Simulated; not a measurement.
All-electron atom: the astatine ion At+ in [Hg] 6p4 (the NIST ground configuration). All-electron calculation, scalar-relativistic Kohn-Sham, r2SCAN, spin-polarised, spherical densities, finite nucleus; open shells are filled with parallel spins first (spin-orbit coupling, left out, can overturn this in heavy ions); meta-GGA in the generalised Kohn-Sham scheme; Fermi nuclear charge, rms radius 5.5391 fm. Program: a radial shooting solver on a logarithmic mesh with Libxc functionals.

Local quantities along the radius. ELF = 1/(1 + alpha^2) is the electron localisation function; alpha = (tau - tau_W)/tau_unif compares the Pauli kinetic energy density with that of the uniform gas (summed over spins); 4 pi r^2 rho is in e/bohr; -r V(r) is the screened charge that the Kohn-Sham potential of spin up presents (atomic units). tau is taken from the large components.

r (bohr),ELF,alpha,4 pi r^2 rho,-r V(r)
0.001255,0.999,0.02398,20.18,84.35
0.001701,0.999,0.02772,30.14,84.09
0.002306,0.999,0.03369,43.76,83.75
0.003125,0.998,0.04365,61.21,83.28
0.004235,0.996,0.06139,81.46,82.67
0.005694,0.991,0.09453,101.0,81.88
0.007717,0.973,0.1668,115.7,80.83
0.01046,0.898,0.3368,119.9,79.47
0.01418,0.652,0.7311,113.1,77.65
0.01906,0.372,1.299,106.1,75.40
0.02583,0.380,1.276,115.7,72.66
0.035,0.632,0.7631,145.0,69.35
0.04744,0.741,0.5909,163.1,65.23
0.0643,0.541,0.9218,144.1,60.26
0.08644,0.351,1.360,128.0,54.64
0.1172,0.613,0.7946,149.7,48.59
0.1588,0.676,0.6917,139.6,41.74
0.2152,0.306,1.505,92.61,34.43
0.2893,0.542,0.9187,99.91,27.71
0.3921,0.709,0.6410,95.54,21.07
0.5314,0.395,1.238,49.13,15.29
0.7202,0.446,1.115,30.87,10.98
0.976,0.663,0.7123,23.13,7.573
1.312,0.442,1.124,11.73,5.041
1.778,0.417,1.181,5.758,3.569
2.41,0.674,0.6956,3.084,2.642
3.267,0.610,0.7995,1.099,2.105
4.392,0.206,1.963,0.2009,1.092
5.952,0.010,9.755,0.01376,1.150
8.067,0.000,107.1,0.0002854,1.046

On this mesh the ELF has minima near r = 0.022, 0.086, 0.22, 0.62, 1.5 bohr, which separate the shells, and maxima near 0.047 (0.74), 0.14 (0.71), 0.39 (0.71), 0.98 (0.66), 2.8 (0.69).

Run time: the run behind this needed 0.28 s of wall time on one thread of Arm Neoverse V2. The host was shared with other jobs, which can slow a run.
